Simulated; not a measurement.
Values are calculated unless marked as measured or tabulated.
Problem. The mean radii <r> (bohr) of the occupied orbitals of an atom or ion are listed with their occupations. Level of theory: scalar-relativistic Kohn-Sham, PBE, spin-unpolarised, spherical densities, point nucleus (a radial shooting solver on a logarithmic mesh with Libxc functionals).

| orbital | occ. | <r> |
|---|---|---|
| 1s | 2 | 0.01236 |
| 2s | 2 | 0.05188 |
| 2p | 6 | 0.04935 |
| 3s | 2 | 0.1336 |
| 3p | 6 | 0.1391 |
| 3d | 10 | 0.1268 |
| 4s | 2 | 0.2772 |
| 4p | 6 | 0.2967 |
| 4d | 10 | 0.2991 |
| 4f | 5 | 0.2779 |

Name the element and its charge.

Solution. Z = 98, californium, charge +47: Cf47+ in [Kr] 4d10 4f5. The 1s radius gives Z: for a bare nucleus <r> = (2 gamma + 1)/(2Z) with gamma = sqrt(1 - (Z/c)^2), 0.01223 bohr for Z = 98, and screening makes it slightly larger (0.01236 here). The occupations add up to 51, and the charge is Z minus that.

Run time: the calculation behind this took 0.11 s (wall time) on one thread (processor not recorded).
